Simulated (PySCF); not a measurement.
**How methods differ on the excitation energy of Po+**

Po+ [Xe] 4f14 5d10 6s2 6p3 (4S) → Po+ [Xe] 4f14 5d10 6s2 6p2 6d1 (high-spin determinant), as a difference of total energies. All numbers are calculated (PySCF 2.14, scalar relativity through the core potential, in aug-cc-pVTZ-PP with one added diffuse shell each of d, f type with ECP60MDF (6s5p5d3f, 67 functions)). Correlated levels: valence: 5s2 5p6 5d10 frozen. The calculations carry no spin-orbit coupling.

```tsv
method	excitation energy (cm⁻¹)
UHF	86359
LDA	82636
PBE	81243
PBE0	83523
PW91	81533
wB97M-V	84705
B97-3	83312
MP2 (valence)	85980
SCS-MP2 (valence)	85976
```

Question: Estimate what r2SCAN gives.

Answer: 85461 cm⁻¹, closest to SCS-MP2 (valence) among the rows shown.

Question: Estimate what BHandHLYP gives.

Answer: 84862 cm⁻¹, closest to wB97M-V among the rows shown.

Spin-orbit coupling is strong in these open shells (close to jj coupling). The scalar numbers leave it out and a first-order estimate fails, so it can dominate the gap to the real levels.

The promoted electron is Rydberg-like, and one or two diffuse shells describe it only roughly, which tends to raise the upper state.

One determinant can mix LS terms or lose the atom's symmetry, so its energy needn't be that of a pure term.
